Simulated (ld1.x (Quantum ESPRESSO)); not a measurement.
## PBEsol PAW dataset for Pb (Z = 82), scalar-relativistic all-electron reference.

```json
{
  "Element": "lead (Pb)",
  "Generator": "ld1.x (Quantum ESPRESSO) 7.5",
  "Type": "PAW",
  "Functional": "PBEsol",
  "Relativity": "scalar-relativistic",
  "Frozen core": "[Xe] 4f14",
  "Valence charge": "14",
  "Reference configuration": "5d10 6s2 6p2",
  "Partial waves": "6s (bound): rcut 1.45, rcutus 1.60 bohr; 6s channel at 2.05 Ry: rcut 1.45, rcutus 1.60 bohr; 6p (bound): rcut 1.80, rcutus 2.40 bohr; 6p channel at 0.15 Ry: rcut 1.80, rcutus 2.40 bohr; 5d (bound): rcut 1.60, rcutus 2.25 bohr; 5d channel at -0.85 Ry: rcut 1.60, rcutus 2.25 bohr",
  "Local potential": "all-electron potential smoothed inside 2.00 bohr (lloc = -2)",
  "Core correction": "Bessel-smoothed model core inside 1.10 bohr",
  "Augmentation charge": "PSQ, radius 1.30 bohr"
}
```

(1) Does this generation succeed?

Results:

(1) No. ld1.x (Quantum ESPRESSO) 7.5 stopped with "find_q: problem finding q": no Bessel wave vectors were found for the pseudised augmentation function at its matching radius.

Time and hardware: the run behind this lasted 0.22 s of wall time on one thread (processor not recorded).
